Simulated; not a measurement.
The numbers below are computed, except where a source is named.
All-electron atom: the protactinium ion Pa3+ in [Rn] 5f2 (the NIST ground configuration).

Level of theory: scalar-relativistic Kohn-Sham, exchange-only LDA, spin-unpolarised, spherical densities, finite nucleus; Fermi nuclear charge, rms radius 5.6995 fm (a radial shooting solver on a logarithmic mesh with Libxc functionals).

Energy parts (Ry):
part                    energy
total              -54332.2411
kinetic             63530.7828
electron-nucleus  -137120.6072
Hartree             20135.1537
exchange             -877.5704

Orbitals (lengths in bohr, moments of r in powers of bohr; r(90%) holds 90 % of the orbital's charge):
[
 {"orbital": "1s", "occ.": "2", "eigenvalue (Ry)": "-8292.410", "<r^2>": "0.0002705", "r(90%)": "0.0257", "<r^4>": "2.082e-07"},
 {"orbital": "2s", "occ.": "2", "eigenvalue (Ry)": "-1545.476", "<r^2>": "0.004046", "r(90%)": "0.0910", "<r^4>": "0.00002866"},
 {"orbital": "2p", "occ.": "6", "eigenvalue (Ry)": "-1290.442", "<r^2>": "0.003593", "r(90%)": "0.0885", "<r^4>": "0.00002575"},
 {"orbital": "3s", "occ.": "2", "eigenvalue (Ry)": "-389.8014", "<r^2>": "0.02591", "r(90%)": "0.221", "<r^4>": "0.001012"},
 {"orbital": "3p", "occ.": "6", "eigenvalue (Ry)": "-318.7652", "<r^2>": "0.02765", "r(90%)": "0.231", "<r^4>": "0.001196"},
 {"orbital": "3d", "occ.": "10", "eigenvalue (Ry)": "-255.7578", "<r^2>": "0.02300", "r(90%)": "0.217", "<r^4>": "0.0009216"},
 {"orbital": "4s", "occ.": "2", "eigenvalue (Ry)": "-99.62042", "<r^2>": "0.1201", "r(90%)": "0.467", "<r^4>": "0.02063"},
 {"orbital": "4p", "occ.": "6", "eigenvalue (Ry)": "-76.38744", "<r^2>": "0.1398", "r(90%)": "0.507", "<r^4>": "0.02851"},
 {"orbital": "4d", "occ.": "10", "eigenvalue (Ry)": "-52.56465", "<r^2>": "0.1529", "r(90%)": "0.539", "<r^4>": "0.03602"},
 {"orbital": "4f", "occ.": "14", "eigenvalue (Ry)": "-27.16349", "<r^2>": "0.1540", "r(90%)": "0.563", "<r^4>": "0.04260"},
 {"orbital": "5s", "occ.": "2", "eigenvalue (Ry)": "-23.14021", "<r^2>": "0.5198", "r(90%)": "0.963", "<r^4>": "0.3794"},
 {"orbital": "5p", "occ.": "6", "eigenvalue (Ry)": "-15.98357", "<r^2>": "0.6621", "r(90%)": "1.09", "<r^4>": "0.6276"},
 {"orbital": "5d", "occ.": "10", "eigenvalue (Ry)": "-8.36255", "<r^2>": "0.9355", "r(90%)": "1.32", "<r^4>": "1.329"},
 {"orbital": "6s", "occ.": "2", "eigenvalue (Ry)": "-4.89034", "<r^2>": "2.521", "r(90%)": "2.13", "<r^4>": "9.058"},
 {"orbital": "6p", "occ.": "6", "eigenvalue (Ry)": "-3.15941", "<r^2>": "3.751", "r(90%)": "2.62", "<r^4>": "20.52"},
 {"orbital": "5f", "occ.": "2", "eigenvalue (Ry)": "-1.68565", "<r^2>": "2.737", "r(90%)": "2.42", "<r^4>": "15.26"}
]

The highest occupied level is 5f at -22.934 eV. Summed over all electrons, <r^2> = 52.63 bohr^2, which gives a Langevin (diamagnetic) susceptibility term of -41.7 x 10^-6 cm^3/mol.

The run behind this took 2.1 s of wall time on one thread (processor not recorded).
